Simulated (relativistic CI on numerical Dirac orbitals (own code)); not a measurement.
**Slater and spin-orbit integrals, Th43+**

Calculated at this level of theory: Dirac-Coulomb-Breit CI, KLI orbitals optimised for each configuration, QED by a radiative potential, unscaled Slater integrals (own radial code, finite nucleus).

Slater integrals F^k, G^k are unscaled and averaged over j, outside the closed core [Ar] 3d10; ζ comes from projecting the Hamiltonian with its Breit term on Σ l·s of the shell.

- 4s2 4p6 4d10 4f: ζ(4f) = 30679 cm⁻¹; <r>(4f) = 0.3083, <r^2>(4f) = 0.1079 (bohr units).
- 4s2 4p6 4d9 4f2: ζ(4d) = 151700, F^2(4f,4f) = 344800, F^4(4f,4f) = 226200, F^6(4f,4f) = 165910, F^2(4d,4f) = 303880, F^4(4d,4f) = 197310, G^1(4d,4f) = 306420, G^3(4d,4f) = 212960, G^5(4d,4f) = 156970, ζ(4f) = 30452 cm⁻¹; <r>(4d) = 0.3318, <r^2>(4d) = 0.126, <r>(4f) = 0.3087, <r^2>(4f) = 0.1082 (bohr units).
- 4s2 4p5 4d10 4f2: ζ(4p) = 1.2872e+06, F^2(4f,4f) = 344750, F^4(4f,4f) = 226170, F^6(4f,4f) = 165880, F^2(4p,4f) = 309030, G^2(4p,4f) = 242960, G^4(4p,4f) = 178840, ζ(4f) = 30359 cm⁻¹; <r>(4p) = 0.3285, <r^2>(4p) = 0.1225, <r>(4f) = 0.3087, <r^2>(4f) = 0.1082 (bohr units).

Averages of the first 10 configurations, taken without configuration mixing, which lowers the lowest level and can move excited configurations by several eV; other configurations of the list can lie among them:

```tsv
Configuration	Parity	States	Average energy above the lowest level (eV)
4s2 4p6 4d10 4f	odd	14	8.4
4s2 4p6 4d9 4f2	even	910	321.7
4s2 4p6 4d10 5s	even	2	407.2
4s2 4p5 4d10 4f2	odd	546	683.2
4s2 4p6 4d10 5p	odd	6	540.5
4s 4p6 4d10 4f2	even	182	1001.7
4s2 4p4 4d10 4f3	odd	5460	1359.0
4s2 4p6 4d10 5d	even	10	693.0
4s2 4p6 4d9 4f 5s	odd	280	716.7
4s2 4p6 4d8 4f2 5s	even	8190	1029.5
```

Run time: the calculation behind this took 1.6 s (wall time) on one thread (processor not recorded).
